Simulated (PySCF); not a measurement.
Isomers of C3H11NOSi3, mass 161.015 u with the commonest isotopes. The calculation used PBE0/pcSseg-1 in PySCF (dipole) on a GFN2-xTB geometry, gas phase. One conformer each, none proved a minimum here; rigid rotors.

Question: Order these by out-of-plane moment Σ m c² = (Ia + Ib − Ic)/2, smallest first.
A. `[CH3:1][N:2]1[SiH2:3][C:4](=[O:5])[SiH2:6][C@H:7]1[SiH3:8]` with C1–N2–Si3–C4 -176°, N2–Si3–C4–O5 179°, Si3–C4–Si6–C7 -12°, C4–Si6–C7–Si8 -101°
B. `[CH3:1][NH:2][Si@@H:3]1[C:4](=[O:5])[SiH2:6][C@@H:7]1[SiH3:8]` with C1–N2–Si3–C4 170°, N2–Si3–C4–O5 83°, Si3–C4–Si6–C7 -9°, C4–Si6–C7–Si8 137°, N2–Si3–C7–Si6 98°
C. `[CH3:1][CH2:2][SiH2:3][Si@@H:4]([C:5]#[N:6])[O:7][SiH3:8]` with C1–C2–Si3–Si4 55°, C2–Si3–Si4–C5 44°

Answer: B (43.90 u·Å²), C (51.76 u·Å²), A (75.86 u·Å²).

Question: Order these by rotational constant A, smallest first.
A. `[CH3:1][NH:2][Si@@H:3]1[C:4](=[O:5])[SiH2:6][C@@H:7]1[SiH3:8]` with C1–N2–Si3–C4 170°, N2–Si3–C4–O5 83°, Si3–C4–Si6–C7 -9°, C4–Si6–C7–Si8 137°, N2–Si3–C7–Si6 98°
B. `[CH3:1][N:2]1[SiH2:3][C:4](=[O:5])[SiH2:6][C@H:7]1[SiH3:8]` with C1–N2–Si3–C4 -176°, N2–Si3–C4–O5 179°, Si3–C4–Si6–C7 -12°, C4–Si6–C7–Si8 -101°
C. `[CH3:1][CH2:2][SiH2:3][Si@@H:4]([C:5]#[N:6])[O:7][SiH3:8]` with C1–C2–Si3–Si4 55°, C2–Si3–Si4–C5 44°

Answer: A (1345 MHz), B (1531 MHz), C (1701 MHz).

Question: Order these by radius of gyration √(Σ m r²/M), smallest first.
A. `[CH3:1][NH:2][Si@@H:3]1[C:4](=[O:5])[SiH2:6][C@@H:7]1[SiH3:8]` with C1–N2–Si3–C4 170°, N2–Si3–C4–O5 83°, Si3–C4–Si6–C7 -9°, C4–Si6–C7–Si8 137°, N2–Si3–C7–Si6 98°
B. `[CH3:1][CH2:2][SiH2:3][Si@@H:4]([C:5]#[N:6])[O:7][SiH3:8]` with C1–C2–Si3–Si4 55°, C2–Si3–Si4–C5 44°
C. `[CH3:1][N:2]1[SiH2:3][C:4](=[O:5])[SiH2:6][C@H:7]1[SiH3:8]` with C1–N2–Si3–C4 -176°, N2–Si3–C4–O5 179°, Si3–C4–Si6–C7 -12°, C4–Si6–C7–Si8 -101°

Answer: C (2.154 Å), A (2.238 Å), B (2.534 Å).

| SMILES | point group | Ia (u·Å²) | Ib (u·Å²) | Ic (u·Å²) | κ | μa (D) | μb (D) | μc (D) |
| --- | --- | --- | --- | --- | --- | --- | --- | --- |
| CN[Si@@H]1C(=O)[SiH2][C@@H]1[SiH3] | C1 | 375.70 | 474.81 | 762.70 | 0.18 | 2.25 | 0.50 | 0.25 |
| CC[SiH2][Si@@H](C#N)O[SiH3] | C1 | 297.05 | 788.22 | 981.74 | -0.79 | 0.27 | 3.28 | 0.75 |
| CN1[SiH2]C(=O)[SiH2][C@H]1[SiH3] | C1 | 330.02 | 492.66 | 670.96 | -0.30 | 2.84 | 0.72 | 1.26 |

Time and hardware: 3 timed runs behind this (PBE0/pcSseg-1 NMR shielding; inputs of 19 atoms) took 50 s to 2.2 min of wall time each, on one thread of AMD EPYC (where recorded). Some hosts were shared with other jobs.
